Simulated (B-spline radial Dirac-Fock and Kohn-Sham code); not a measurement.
What relativity does to the binding energies of No¹⁷⁺

System: No¹⁷⁺ in the configuration [Xe] 4f14 5d10 5f5 6s2.

Both columns are ΔSCF binding energies of the configuration average from a radial atomic solver: non-relativistic Hartree-Fock with a point nucleus, and Dirac-Fock with a finite nucleus and the Coulomb interaction alone, averaged over the two j levels with weights 2j+1.

| shell | Hartree-Fock (eV) | Dirac-Fock (eV) | shift (eV) | shift (%) |
| --- | --- | --- | --- | --- |
| 1s | 125505.3 | 150646.4 | +25141.19 | +20.03 |
| 2s | 22682.8 | 29769.8 | +7086.99 | +31.24 |
| 2p | 22004.9 | 24475.6 | +2470.73 | +11.23 |
| 3s | 6244.9 | 8101.0 | +1856.11 | +29.72 |
| 3p | 5906.8 | 6625.6 | +718.77 | +12.17 |
| 3d | 5282.1 | 5251.4 | -30.67 | -0.58 |
| 4s | 1959.0 | 2489.4 | +530.39 | +27.07 |
| 4p | 1795.8 | 1995.5 | +199.76 | +11.12 |
| 4d | 1492.9 | 1481.8 | -11.05 | -0.74 |
| 4f | 1067.9 | 1009.5 | -58.37 | -5.47 |
| 5s | 712.8 | 860.3 | +147.52 | +20.69 |
| 5p | 641.0 | 692.6 | +51.62 | +8.05 |
| 5d | 511.4 | 505.9 | -5.42 | -1.06 |
| 5f | 355.7 | 342.1 | -13.66 | -3.84 |
| 6s | 324.1 | 370.6 | +46.52 | +14.35 |

Relativity binds 1s, 2s, 2p, 3s, 3p, 4s, 4p, 5s, 5p, 6s more strongly, among those listed most of all 2s in relative terms, and 3d, 4d, 4f, 5d, 5f more weakly, because the contracted s and p shells screen the nucleus better.

Values without a named source are computed, but for edge energies of neutral atoms, which are taken from tables.
